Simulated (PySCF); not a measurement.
Members of one series of related molecules.

All values: PBE0/pcSseg-1 (PySCF) at GFN2-xTB geometries, gas phase, one conformer each.

Question: Rank by HOMO–LUMO gap, highest first.
A. `C=CC(=C)[Si@H](P)C(C)=O`
B. `C=CC(=C)[Si@@H](P)S[SiH3]`
C. `C=CC(=C)[Si@@H](N)P`

Answer: C (5.99 eV), B (5.86 eV), A (5.48 eV).

Question: Rank by dipole moment, highest first.
A. `[CH2:1]=[CH:2][C:3](=[CH2:4])[Si@H:5]([PH2:6])[N:7]=[CH2:8]` with C1–C2–C3–C4 -178°, C2–C3–Si5–P6 -54°, C3–Si5–P6–H -23° and -116°, C3–Si5–N7–C8 -137°
B. `[CH2:1]=[CH:2][C:3](=[CH2:4])[SiH2:5][PH2:6]` with C1–C2–C3–C4 180°, C2–C3–Si5–P6 175°, C3–Si5–P6–H 178° and 85°
C. `[CH2:1]=[CH:2][C:3](=[CH2:4])[Si@@H:5]([NH2:6])[PH2:7]` with C1–C2–C3–C4 -174°, C2–C3–Si5–N6 64°, C3–Si5–N6–H 165° and -51°, C3–Si5–P7–H -80° and -172°
D. `[CH2:1]=[CH:2][C:3](=[CH2:4])[Si@H:5]([PH2:6])[CH2:7][CH2:8][CH3:9]` with C1–C2–C3–C4 -178°, C2–C3–Si5–P6 -174°, C3–Si5–P6–H -53° and 40°, C3–Si5–C7–C8 160°, Si5–C7–C8–C9 66°

Answer: C (2.08 D), A (1.83 D), D (1.42 D), B (0.97 D).

All values together:

| SMILES | change | formula | μ (D) | HOMO (eV) | LUMO (eV) | lowest IAO charge (e) | highest IAO charge (e) | lowest Hirshfeld charge (e) | highest Hirshfeld charge (e) |
| --- | --- | --- | --- | --- | --- | --- | --- | --- | --- |
| C=CC(=C)[SiH2]P | parent | C4H9PSi | 0.97 | -7.07 | -1.09 | -0.314 (C) | +0.561 (Si) | -0.095 (C) | +0.276 (Si) |
| C=CC(=C)[Si@@H](P)S[SiH3] | H on Si replaced by SSiH3 | C4H11PSSi2 | 2.13 | -7.13 | -1.26 | -0.432 (S) | +0.633 (Si) | -0.175 (S) | +0.302 (Si) |
| C=CC(=C)[Si@H](P)CCC | H on Si replaced by nPr | C7H15PSi | 1.42 | -6.98 | -1.01 | -0.523 (C) | +0.693 (Si) | -0.156 (C) | +0.307 (Si) |
| C=CC(=C)[Si@@H](P)COC | H on Si replaced by CH2OCH3 | C6H13OPSi | 1.95 | -6.73 | -0.98 | -0.387 (O) | +0.710 (Si) | -0.115 (O) | +0.304 (Si) |
| C=CC(=C)[Si@H](P)N=C | H on Si replaced by N=CH2 | C5H10NPSi | 1.83 | -6.85 | -1.10 | -0.516 (N) | +0.840 (Si) | -0.221 (N) | +0.331 (Si) |
| C=CC(=C)[Si@@H](N)P | H on Si replaced by NH2 | C4H10NPSi | 2.08 | -7.00 | -1.01 | -0.842 (N) | +0.853 (Si) | -0.320 (N) | +0.331 (Si) |
| C=CC(=C)[Si@H](P)C(C)=O | H on Si replaced by COCH3 | C6H11OPSi | 1.81 | -6.67 | -1.19 | -0.474 (C) | +0.627 (Si) | -0.223 (O) | +0.285 (Si) |
| C=CC(=C)[Si@H](P)C1CC1 | H on Si replaced by cPr | C7H13PSi | 1.91 | -6.89 | -1.02 | -0.412 (C) | +0.719 (Si) | -0.133 (C) | +0.308 (Si) |

Conformers: `[CH2:1]=[CH:2][C:3](=[CH2:4])[SiH2:5][PH2:6]` with C1–C2–C3–C4 180°, C2–C3–Si5–P6 175°, C3–Si5–P6–H 178° and 85°; `[CH2:1]=[CH:2][C:3](=[CH2:4])[Si@@H:5]([PH2:6])[S:7][SiH3:8]` with C1–C2–C3–C4 172°, C2–C3–Si5–P6 62°, C3–Si5–P6–H 106° and 13°, C3–Si5–S7–Si8 74°; `[CH2:1]=[CH:2][C:3](=[CH2:4])[Si@H:5]([PH2:6])[CH2:7][CH2:8][CH3:9]` with C1–C2–C3–C4 -178°, C2–C3–Si5–P6 -174°, C3–Si5–P6–H -53° and 40°, C3–Si5–C7–C8 160°, Si5–C7–C8–C9 66°; `[CH2:1]=[CH:2][C:3](=[CH2:4])[Si@@H:5]([PH2:6])[CH2:7][O:8][CH3:9]` with C1–C2–C3–C4 -175°, C2–C3–Si5–P6 -55°, C3–Si5–P6–H -165° and -73°, C3–Si5–C7–O8 -118°, Si5–C7–O8–C9 179°; `[CH2:1]=[CH:2][C:3](=[CH2:4])[Si@H:5]([PH2:6])[N:7]=[CH2:8]` with C1–C2–C3–C4 -178°, C2–C3–Si5–P6 -54°, C3–Si5–P6–H -23° and -116°, C3–Si5–N7–C8 -137°; `[CH2:1]=[CH:2][C:3](=[CH2:4])[Si@@H:5]([NH2:6])[PH2:7]` with C1–C2–C3–C4 -174°, C2–C3–Si5–N6 64°, C3–Si5–N6–H 165° and -51°, C3–Si5–P7–H -80° and -172°; `[CH2:1]=[CH:2][C:3](=[CH2:4])[Si@H:5]([PH2:6])[C:7]([CH3:8])=[O:9]` with C1–C2–C3–C4 -179°, C2–C3–Si5–P6 178°, C3–Si5–P6–H -173° and -81°, C3–Si5–C7–C8 -142°; `[CH2:1]=[CH:2][C:3](=[CH2:4])[Si@H:5]([PH2:6])[CH:7]1[CH2:8][CH2:9]1` with C1–C2–C3–C4 179°, C2–C3–Si5–P6 -50°, C3–Si5–P6–H -121° and -28°, C3–Si5–C7–C8 -84°.

Give the shifts from the parent, `C=CC(=C)[SiH2]P`.

```csv
SMILES,change in μ (D),change in HOMO (eV),change in LUMO (eV)
C=CC(=C)[Si@@H](P)S[SiH3],+1.16,-0.06,-0.17
C=CC(=C)[Si@H](P)CCC,+0.45,+0.09,+0.08
C=CC(=C)[Si@@H](P)COC,+0.98,+0.34,+0.11
C=CC(=C)[Si@H](P)N=C,+0.86,+0.22,-0.01
C=CC(=C)[Si@@H](N)P,+1.11,+0.07,+0.08
C=CC(=C)[Si@H](P)C(C)=O,+0.84,+0.40,-0.10
C=CC(=C)[Si@H](P)C1CC1,+0.94,+0.18,+0.07
```

Time and hardware: 8 timed runs behind this (PBE0/pcSseg-1 NMR shielding; inputs of 15 to 24 atoms) needed 45 s to 1.9 min of wall time each (median 85 s), on one thread of Arm Neoverse N1. The hosts were shared with other jobs, which can slow a run.
